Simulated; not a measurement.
`CN[SiH](Cl)Cl` + H₂S → `CN[SiH](S)Cl` + HCl  (ligand exchange at the Si–Cl bond)

Computed with an electronic-structure code on PBE0-D4/def2-TZVP structures; ΔE is electronic, products minus reactants. CCSD(T)/CBS adds triple-zeta CCSD(T) − MP2 to the extrapolated MP2 energy (def2 sets, frozen cores). This one scheme is used for every species. Functionals use def2-TZVPP. B3LYP here is the variant with VWN-RPA as its local correlation; programs differ in this. One conformer a species, not always the lowest.

```tsv
level	ΔE (kcal/mol)	difference from CCSD(T)/CBS
PBE-D4	7.4	-1.2
r2SCAN-D4	8.8	0.2
PBE0-D4	7.9	-0.7
ωB97X-V	9.1	0.5
B2PLYP	9.4	0.8
PBE	8.1	-0.5
r2SCAN	8.9	0.3
B3LYP	9.8	1.2
HF/def2-TZVPP	11.7	3.1
SCS-MP2/def2-TZVPP	9.2	0.6
CCSD(T)/CBS	8.6	0
```

Largest T1 diagnostic among the species: 0.010.

In def2-TZVPP, CCSD(T) changes the Hartree–Fock value by −3.1 kcal/mol (the triples alone add −0.5 kcal/mol) and MP2 changes it by −3.1 kcal/mol. The D4 term adds −1.1 kcal/mol with B3LYP and −0.6 kcal/mol with PBE0; it sums over pairs of atoms, weighted by their polarisabilities, and B3LYP, whose exchange is more repulsive, gets the larger term.

CCSD(T)/CBS has its own doubt, a few kJ/mol and more with outer-core shells, so smaller differences from it don't rank the levels.

Wall times of runs on species here (2 to 11 atoms): PBE-D4/def2-TZVPP single point (4 runs), 0.2 to 3.1 s each; CCSD(T)/def2-TZVPP single point (4 runs), 0.25 s to 3.5 min each. They ran on 2 to 4 threads of Arm Neoverse V1 or Intel Xeon Platinum 8488C (where recorded). Some hosts were shared, and the program was a development build.
